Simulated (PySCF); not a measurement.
C₃H₈BGaO.
SMILES: `BCO[C](=C)[GaH2]`

Torsions of this conformer, `[BH2:1][CH2:2][O:3][C:4](=[CH2:5])[GaH2:6]`: B1–C2–O3–C4 -178°, C2–O3–C4–C5 1°.

The closed-shell ground state was solved at several levels (PySCF, density fitting, gas phase). The structure is a single GFN2-xTB conformer in the gas phase; no vibrational or solvent corrections. Relativistic effects, spin–orbit coupling among them, are left out although an element past zinc is present.

| level | basis functions | HOMO (eV) | LUMO (eV) | gap (eV) | dipole (D) |
| --- | --- | --- | --- | --- | --- |
| PBE0/pcSseg-1 | 166 | -6.85 | -1.71 | 5.14 | 1.91 |
| B3LYP/pcJ-1 (pcSseg-1 on Ga) | 256 | -6.61 | -1.97 | 4.64 | 1.94 |

Q: What might wB97X-D/def2-SVPD (205 basis functions) give for the same quantities?

A: HOMO -8.75 eV, LUMO 0.04 eV, gap 8.79 eV, dipole 1.81 D.

Q: Over all these levels, which gives the widest orbital gap and which the narrowest?

A: wB97X-D/def2-SVPD (range-separated hybrid) has the widest, 8.79 eV, and B3LYP/pcJ-1 (pcSseg-1 on Ga) (global hybrid, 20 % exact exchange) the narrowest, 4.64 eV. Functional and basis both differ between the two, so the spread mixes both effects.

Q: How far do the dipole and the HOMO energy spread over the levels?

A: The dipole runs from 1.81 to 1.94 D (mean 1.89 D) and the HOMO from -8.75 to -6.61 eV.

Timing: 3 timed runs behind this (inputs of 14 atoms) took 24 to 73 s of wall time each, on one thread of Arm Neoverse V1. Among them: PBE0/pcSseg-1 NMR shielding, 24 s; TDDFT wB97X-D/def2-SVPD, 44 s. Each time covers all that its run computed. The hosts were shared with other jobs.
